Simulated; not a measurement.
`C[S+](C)[Ru-5]([C]#[O+])([C]#[O+])([C]#[O+])[C]#[O+]`, charge 0, multiplicity 1.

(1) Give a relaxed structure at PBE0-D4/def2-TZVP. (Best estimate.)

Results:

(1) Computed: 
```xyz
18

C    -0.445    0.905    2.063
S     0.822    0.383    0.899
C     1.173    1.969    0.130
Ru   -0.158   -1.120   -0.749
C    -1.494   -2.343   -0.171
O    -2.303   -3.111    0.085
C     1.211   -2.415   -0.323
O     2.020   -3.170   -0.065
C    -1.506    0.187   -1.152
O    -2.286    0.991   -1.359
C     0.480   -1.036   -2.538
O     0.802   -1.055   -3.636
H    -0.773    0.013    2.594
H    -1.294    1.349    1.543
H    -0.020    1.619    2.771
H     0.279    2.383   -0.337
H     1.929    1.790   -0.633
H     1.563    2.662    0.878
```
Point group Cs.
This is one stationary point; other conformers may exist.

Wall-clock time of a run on this molecule (18 atoms): PBE0-D4/def2-TZVP relaxation, 73 s. It ran on one NVIDIA H100 GPU, with 4 threads (processor not recorded). The GPU was shared, and the program was a development build.
